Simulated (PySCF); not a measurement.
Isomers of C6H7FO2.

All values: PBE0/def2-SVPD (PySCF) at GFN2-xTB geometries, gas phase, one conformer each. Core orbitals are frozen in the response; Δα² is half the sum of the squared differences of the principal polarisabilities.

(1) Rank by HOMO energy, lowest first.
A. `[F:1][CH2:2][O:3][C:4]1=[CH:5][CH2:6][CH:7]=[CH:8][O:9]1` with F1–C2–O3–C4 180°, C2–O3–C4–C5 180°
B. `[CH2:1]=[CH:2]/[C:3]([C:4](=[O:5])[OH:6])=[C:7](/[CH3:8])[F:9]` with C1–C2–C3–C4 0°, C2–C3–C4–O5 -40°, C3–C4–O6–H -178°
C. `[CH3:1][O:2][C:3]1=[C:4]([F:5])[CH2:6][CH2:7][C:8]1=[O:9]` with C1–O2–C3–C4 0°

(2) Rank by dipole moment, highest first.
A. `[F:1][CH2:2][O:3][C:4]1=[CH:5][CH2:6][CH:7]=[CH:8][O:9]1` with F1–C2–O3–C4 180°, C2–O3–C4–C5 180°
B. `[CH3:1][O:2][C:3]1=[C:4]([F:5])[CH2:6][CH2:7][C:8]1=[O:9]` with C1–O2–C3–C4 0°
C. `[CH2:1]=[CH:2]/[C:3]([C:4](=[O:5])[OH:6])=[C:7](/[CH3:8])[F:9]` with C1–C2–C3–C4 0°, C2–C3–C4–O5 -40°, C3–C4–O6–H -178°

## Answers

(1) C (-7.07 eV), B (-6.86 eV), A (-6.13 eV).

(2) B (3.56 D), A (2.85 D), C (2.34 D).

All values together:

```
              SMILES  μ (D)  HOMO (eV)  LUMO (eV)  α (Å³)  Δα (Å³)
  O=C1CC=CO[C@@H]1CF   2.91      -6.95      -1.27   10.97     3.82
C=C/C(C(=O)O)=C(/C)F   2.34      -6.86      -1.32   12.62     8.38
       FCOC1=CCC=CO1   2.85      -6.13       0.00   11.44     6.10
     COC1=C(F)CCC1=O   3.56      -7.07      -1.19   11.52     5.23
```

Conformers: `[O:1]=[C:2]1[CH2:3][CH:4]=[CH:5][O:6][C@@H:7]1[CH2:8][F:9]` with O6–C7–C8–F9 93°, O1–C2–C3–C4 -151°, C2–C3–C4–C5 -6°, C4–C5–O6–C7 -14°, C5–O6–C7–C8 165°; `[CH2:1]=[CH:2]/[C:3]([C:4](=[O:5])[OH:6])=[C:7](/[CH3:8])[F:9]` with C1–C2–C3–C4 0°, C2–C3–C4–O5 -40°, C3–C4–O6–H -178°; `[F:1][CH2:2][O:3][C:4]1=[CH:5][CH2:6][CH:7]=[CH:8][O:9]1` with F1–C2–O3–C4 180°, C2–O3–C4–C5 180°; `[CH3:1][O:2][C:3]1=[C:4]([F:5])[CH2:6][CH2:7][C:8]1=[O:9]` with C1–O2–C3–C4 0°.

Cost: 4 timed runs behind this (TDDFT PBE0/def2-SVPD; inputs of 16 atoms) needed 45 s to 1.7 min of wall time each, on one thread of Arm Neoverse N1 or Arm Neoverse V1. The hosts were shared, so the times are rough.
